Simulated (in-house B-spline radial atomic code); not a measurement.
**Ionising the berkelium ion Bk⁵⁺ with different functionals**

Computed with a radial B-spline atomic code at the basis-set limit: scalar-relativistic (spin-free X2C) Hamiltonian, Fermi nucleus of rms radius 5.81532 fm, spin-polarised at highest spin, spherical fractional occupations for the functionals, the average over the highest-spin determinants for Hartree-Fock. The ionisation energy is the difference of two self-consistent energies, [Rn] 5f6 → [Rn] 5f5, without Breit or QED terms; ε is the level of the shell that loses the electron (its least bound occupied spin orbital). There is no spin-orbit coupling in this Hamiltonian.

Hybrids are left out here: with spherical fractional occupations of an open shell their exact exchange keeps a self-interaction that integer-occupation calculations don't have.

```json
{"method": "Hartree-Fock", "rung": "Hartree-Fock", "ΔSCF (eV)": "73.19", "-ε(5f) (eV)": "75.45"}
{"method": "LDA VWN5", "rung": "LDA", "ΔSCF (eV)": "75.13", "-ε(5f) (eV)": "66.21"}
{"method": "LDA PW92", "rung": "LDA", "ΔSCF (eV)": "75.11", "-ε(5f) (eV)": "66.20"}
{"method": "LDA exchange-only", "rung": "LDA", "ΔSCF (eV)": "73.44", "-ε(5f) (eV)": "64.57"}
{"method": "PBE", "rung": "GGA", "ΔSCF (eV)": "74.98", "-ε(5f) (eV)": "66.07"}
{"method": "PBEsol", "rung": "GGA", "ΔSCF (eV)": "74.98", "-ε(5f) (eV)": "66.07"}
{"method": "BLYP", "rung": "GGA", "ΔSCF (eV)": "74.63", "-ε(5f) (eV)": "65.72"}
{"method": "RPBE", "rung": "GGA", "ΔSCF (eV)": "74.95", "-ε(5f) (eV)": "66.04"}
{"method": "PW91", "rung": "GGA", "ΔSCF (eV)": "75.03", "-ε(5f) (eV)": "66.12"}
{"method": "BP86", "rung": "GGA", "ΔSCF (eV)": "75.01", "-ε(5f) (eV)": "66.09"}
{"method": "AM05", "rung": "GGA", "ΔSCF (eV)": "74.99", "-ε(5f) (eV)": "66.07"}
{"method": "OLYP", "rung": "GGA", "ΔSCF (eV)": "75.58", "-ε(5f) (eV)": "66.62"}
{"method": "TPSS", "rung": "meta-GGA", "ΔSCF (eV)": "74.95", "-ε(5f) (eV)": "66.04"}
{"method": "SCAN", "rung": "meta-GGA", "ΔSCF (eV)": "74.99", "-ε(5f) (eV)": "66.10"}
{"method": "r2SCAN", "rung": "meta-GGA", "ΔSCF (eV)": "75.37", "-ε(5f) (eV)": "66.49"}
{"method": "M06-L", "rung": "meta-GGA", "ΔSCF (eV)": "75.34", "-ε(5f) (eV)": "66.45"}
{"method": "revTPSS", "rung": "meta-GGA", "ΔSCF (eV)": "74.96", "-ε(5f) (eV)": "66.05"}
```

Problem. How do they compare with the NIST value?

Solution. NIST lists 70 eV ± 2 (tabulated theory, ground level to ground level). Errors run from +3.09 to +5.48 eV. The correlated functionals all miss on the same side by more than they spread, so the cause is common to them (spin-orbit coupling, Breit-QED terms, multiplet and fine-structure energies, or a listed next ion that isn't the cheapest removal here) and closeness doesn't rank the functionals. Hartree-Fock also lacks correlation.

Timing: 17 timed runs behind this took 0.35 to 4.8 s of wall time each (median 0.36 s), on one thread (processor not recorded).
